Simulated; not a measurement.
`O=C[SiH2][SiH2]F` at its PBE0-D4/def2-TZVP geometry, where that method's forces vanish. Charge 0, multiplicity 1.

```xyz
10

O     0.8516   -0.1152    2.0418
C     1.5296   -0.0675    1.0443
Si    0.6910    0.0345   -0.6900
Si   -1.6042    0.0206   -0.2011
F    -2.4366    0.0986   -1.5743
H     2.6406   -0.0827    1.1386
H     1.1387   -1.1294   -1.5042
H     1.1527    1.2775   -1.3682
H    -1.9754    1.1975    0.6218
H    -1.9879   -1.2339    0.4912
```

Task: What forces (eV/Å) does PBE-D4/def2-TZVPP give on these atoms? (Best estimate.)

Result: the program gave:
```
O1  -0.614 -0.045  0.922
C2   0.386  0.035 -0.679
Si3 -0.078  0.002 -0.034
Si4  0.295 -0.018  0.315
F5  -0.321  0.029 -0.519
H6   0.304 -0.002 -0.017
H7   0.054 -0.122 -0.107
H8   0.056  0.133 -0.092
H9  -0.040  0.134  0.113
H10 -0.041 -0.145  0.098
```

Wall-clock times of runs on this molecule (10 atoms): PBE-D4/def2-TZVPP single point, 2.4 s; PBE0-D4/def2-TZVP relaxation, 33 s. They ran on 4 threads of Arm Neoverse V1. The hosts were shared, so the times are rough. The program was a development build.
